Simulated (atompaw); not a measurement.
Reading a pseudo-wave (Pa)

Columns: radius, all-electron u(r) and pseudo u(r) of the 6p shell (level -25.25 eV) of protactinium in the configuration [Xe] 4f14 5d10 5f2 6s2 6p6 6d1 7s1.5 7p0; PBE, scalar-relativistic, PAW (atompaw) scheme, atompaw 4.2.0.5.

| r (bohr) | all-electron | pseudo |
| --- | --- | --- |
| 0.115 | -0.2169 | 0.0116 |
| 0.231 | 0.2544 | 0.0463 |
| 0.346 | 0.1754 | 0.1014 |
| 0.462 | -0.2231 | 0.1749 |
| 0.577 | -0.4461 | 0.2613 |
| 0.692 | -0.4172 | 0.3565 |
| 0.808 | -0.2205 | 0.4561 |
| 0.923 | 0.0388 | 0.5532 |
| 1.038 | 0.2934 | 0.6436 |
| 1.154 | 0.5097 | 0.7234 |
| 1.269 | 0.6713 | 0.7875 |
| 1.385 | 0.7814 | 0.8344 |
| 1.500 | 0.8442 | 0.8619 |
| 1.615 | 0.8695 | 0.8703 |
| 1.731 | 0.8653 | 0.8606 |
| 1.846 | 0.8398 | 0.8350 |
| 1.962 | 0.7991 | 0.7961 |
| 2.077 | 0.7494 | 0.7481 |
| 2.192 | 0.6944 | 0.6940 |
| 2.308 | 0.6368 | 0.6368 |
| 2.423 | 0.5798 | 0.5798 |
| 2.538 | 0.5245 | 0.5245 |
| 2.654 | 0.4715 | 0.4715 |
| 2.769 | 0.4223 | 0.4223 |
| 2.885 | 0.3764 | 0.3764 |
| 3.000 | 0.3348 | 0.3348 |

How many radial nodes do the two functions have?

The all-electron 6p function has n − l − 1 = 4 (the table is too coarse to show those close to the nucleus); the pseudo-wave has 0, since the states of the same l below it are removed with the core.

At about which radius was the pseudo-wave matched?

2.50 bohr. The columns agree to 0.0005 from 2.19 bohr on; several derivatives are matched, so the curves merge somewhat inside the radius.

Where does each function peak?

Outermost all-electron maximum near 1.61 bohr, pseudo maximum near 1.61 bohr (to the table’s step).

Is the pseudo-wave norm-conserving?

No, it belongs to a PAW set: the norm inside the radius is not constrained, and the difference is carried by the augmentation charge.

Timing: the atompaw run behind this took 15 s on one thread (processor not recorded).
